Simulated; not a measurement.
Cost and result up the ladder for Ti(C5H4vinyl)Cl3 (C₇H₇Cl₃Ti) (18 atoms). Total charge 0; singlet. Geometry: PBE-D4/def2-SVP.

Cartesian coordinates in Å:
```
Ti -0.3471 -1.0538 1.1584
C 0.1559 0.6732 -0.3835
C -0.9709 1.4150 -0.9456
C -1.6424 1.0933 -2.0723
C 0.8124 0.9892 0.8549
C 1.7811 -0.0120 1.1248
C 1.7451 -0.9576 0.0534
C 0.7522 -0.5405 -0.8713
H -1.2787 2.3037 -0.3688
H -2.4832 1.7097 -2.4231
H -1.3932 0.2025 -2.6711
H 0.5615 1.8378 1.5018
H 2.4100 -0.0810 2.0200
H 2.3405 -1.8762 -0.0109
H 0.4626 -1.0771 -1.7810
Cl -1.7157 0.1615 2.4156
Cl 0.5078 -2.5538 2.5500
Cl -1.6978 -2.2342 -0.1512
```

The program on 4 threads of Arm Neoverse V1 on a shared host. Times are rough, and most runs start from the orbitals of an earlier one. No level here is sound enough to serve as a yardstick. Binding counts from free atoms at the same level (Ti triplet, C triplet, H doublet, Cl doublet; other spins of the atoms weren't run), without zero-point energy or a counterpoise term.

The 6-31G sets use Cartesian d functions. B3LYP takes the VWN-RPA correlation.

Run but left out: HF/6-31G, HF/def2-TZVP (restricted singlet, unstable in another Hartree–Fock run and untested here); MP2/def2-SVP (restricted singlet, unstable towards broken spin symmetry).

```json
{"level": "PBE-D4/def2-SVP", "functions": "218", "wall time": "6.5 s"}
{"level": "B3LYP-D4/6-31G", "functions": "145", "wall time": "6.5 s"}
{"level": "PBE0-D4/def2-SVP", "functions": "218", "wall time": "9.5 s"}
{"level": "PBE0-D4/def2-TZVP", "functions": "415", "wall time": "32 s"}
```

(1) Estimate what each level gives for the binding energy per atom (eV).

Answers

(1) 
| level | binding energy per atom (eV) | remarks |
| --- | --- | --- |
| PBE-D4/def2-SVP | 4.95 | – |
| B3LYP-D4/6-31G | 4.56 | restricted SCF unstable in HF |
| PBE0-D4/def2-SVP | 4.80 | restricted SCF unstable in HF |
| PBE0-D4/def2-TZVP | 4.74 | restricted SCF unstable in HF |
